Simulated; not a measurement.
The neptunium ion Np81+, 12 electrons, occupied as [Ne] 3s2 (the NIST ground configuration). Calculated with a radial shooting solver on a logarithmic mesh with Libxc functionals: Dirac Kohn-Sham, PBE, spin-unpolarised, spherical densities, point nucleus.

Normalised radial functions P(r) = r R(r) (large component), r in bohr:

r	1s1/2	2s1/2	3s1/2
0.001406	3.6215	1.4804	0.7769
0.00156	3.8534	1.5693	0.8229
0.001731	4.0937	1.6600	0.8698
0.001921	4.3415	1.7518	0.9170
0.002148	4.6152	1.8508	0.9677
0.002384	4.8740	1.9416	1.0138
0.002645	5.1349	2.0299	1.0583
0.002958	5.4156	2.1201	1.1033
0.003283	5.6725	2.1972	1.1410
0.003642	5.9221	2.2654	1.1735
0.004042	6.1603	2.3219	1.1991
0.004521	6.3985	2.3659	1.2171
0.005016	6.5970	2.3874	1.2227
0.005566	6.7677	2.3860	1.2152
0.006225	6.9134	2.3540	1.1900
0.006908	7.0062	2.2911	1.1477
0.007665	7.0516	2.1913	1.0848
0.008505	7.0434	2.0500	0.9986
0.009513	6.9680	1.8461	0.8771
0.01056	6.8315	1.6048	0.7358
0.01171	6.6276	1.3104	0.5657
0.0131	6.3318	0.9325	0.3501
0.01454	5.9876	0.5255	0.1211
0.01613	5.5811	0.0676	-0.1326
0.0179	5.1197	-0.4350	-0.4058
0.02002	4.5734	-1.0153	-0.7132
0.02221	4.0349	-1.5761	-0.9994
0.02465	3.4824	-2.1404	-1.2725
0.02757	2.8917	-2.7278	-1.5328
0.03059	2.3656	-3.2293	-1.7230
0.03394	1.8777	-3.6626	-1.8426
0.03766	1.4413	-4.0030	-1.8711
0.04212	1.0399	-4.2406	-1.7790
0.04674	0.7357	-4.3240	-1.5652
0.05186	0.4971	-4.2670	-1.2220
0.05801	0.3078	-4.0511	-0.7139
0.06437	0.1859	-3.7217	-0.1330
0.07142	0.1054	-3.2934	0.5195
0.07925	0.0557	-2.7996	1.1979
0.08864	0.0257	-2.2386	1.8937
0.09836	0.0115	-1.7315	2.4446
0.1091	0.0046	-1.2714	2.8482
0.1221	0.0016	-0.8553	3.0728
0.1355	0.0005	-0.5544	3.0681
0.1503	0.0001	-0.3351	2.8691
0.1668	0.0000	-0.1876	2.5139
0.1865	0.0000	-0.0913	2.0232
0.207	0.0000	-0.0424	1.5373
0.2297	0.0000	-0.0177	1.0835
0.2569	0.0000	-0.0061	0.6786
0.285	0.0000	-0.0020	0.4008
0.3163	0.0000	-0.0006	0.2147
0.3509	0.0000	-0.0001	0.1034
0.3925	0.0000	0.0000	0.0413
0.4356	0.0000	0.0000	0.0154

1s1/2: eigenvalue -127164 eV, 0 radial nodes, <r> = 0.0134 bohr, 90 % of the charge inside 0.0249 bohr. 2s1/2: eigenvalue -30085 eV, 1 radial node at r = 0.0164 bohr, <r> = 0.0549 bohr, 90 % of the charge inside 0.0867 bohr. 3s1/2: eigenvalue -12293.6 eV, 2 radial nodes at r = 0.0153, 0.0658 bohr, <r> = 0.134 bohr, 90 % of the charge inside 0.197 bohr.

The run behind this took 0.05 s of wall time on one thread (processor not recorded).
